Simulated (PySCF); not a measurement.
An unknown is described by computed data only.

Formula: C3H10Ge2Se.

| Item | Value |
| --- | --- |
| UV, first state | lowest singlet excitation: 5.01 eV (248 nm, f = 0.004) [TDDFT CAM-B3LYP/def2-SVPD] |
| 1H NMR | chemical shifts (computed TMS as zero) by class: 5.94 (1 H), 5.36 (1 H), 5.27 (1 H), 4.69 (3 H), 4.64 (2 H), 2.09 (2 H) ppm [GIAO PBE0/pcSseg-1] |
| Dipole | 1.44 D [CAM-B3LYP/def2-SVPD] |
| Valence photoelectron | vertical ionisation energy: 8.54 eV [ΔSCF CAM-B3LYP/def2-SVPD] |
| 13C NMR | chemical shifts (computed TMS as zero) by class: 141.1 (1 C), 123.6 (1 C), 27.3 (1 C) ppm [GIAO PBE0/pcSseg-1] |
| Rotational structure | rotational constants A, B, C: 1.852, 0.473, 0.408 GHz [PBE0-D3(BJ)/def2-SVP] |

Electronic properties: PySCF, gas phase, density fitting. Levels stand in brackets. Geometry: PBE0-D3(BJ)/def2-SVP, one conformer, isolated molecule. Relativistic effects, spin–orbit coupling among them, are left out although an element past zinc is present. NMR values are class means; diastereotopic atoms form classes of their own.

**Question.** Propose a structure and show how it fits.

**Answer.** Numbering: `[CH2:1]=[CH:2][CH2:3][GeH2:4][Se:5][GeH3:6]`. 3 carbons fall into 3 classes; from least to most shielded: alkene CH carbon [C2] (141.1 ppm), terminal =CH2 carbon [C1] (123.6 ppm), sp3 carbon bound to germanium [C3] (27.3 ppm). Hydrogen classes from least to most shielded: 1 H on an alkene CH carbon, C2 (5.94 ppm), 1 H on a terminal =CH2 carbon, C1 (5.36 ppm), 1 H on a terminal =CH2 carbon, C1 (5.27 ppm), 3 H on a germanium bonded to Se and 3 H, Ge6 (4.69 ppm), 2 H on a germanium bonded to C, Se and 2 H, Ge4 (4.64 ppm), 2 H on an sp3 carbon bound to germanium, C3 (2.09 ppm). The first electron is taken from the HOMO, whose largest Löwdin shares are 0.62 on the selenium bonded to 2 Ge, 0.08 on the germanium bonded to C, Se and 2 H, 0.07 on the germanium bonded to Se and 3 H and 0.06 on the sp3 carbon bound to germanium. The optimised geometry has point group C1 and is an asymmetric top. Structure: `C=C[CH2][GeH2][Se][GeH3]`. The assignments are read from this structure; whether some other isomer fits the data as well wasn't checked. NMR values of atoms bound to Ge lack the spin–orbit term that these neighbours bring.

Conformer computed: `[CH2:1]=[CH:2][CH2:3][GeH2:4][Se:5][GeH3:6]`: C1–C2–C3–Ge4 100°, C2–C3–Ge4–Se5 176°, C3–Ge4–Se5–Ge6 -76°.

Wall-clock times with 16 atoms in the input: PBE0/pcSseg-1 NMR shielding, 64 s; PBE0-D3(BJ)/def2-SVP geometry optimisation, 5.3 min; TDDFT CAM-B3LYP/def2-SVPD, 6.1 min. They ran on one thread (processor not recorded). This isn't a like-for-like benchmark.
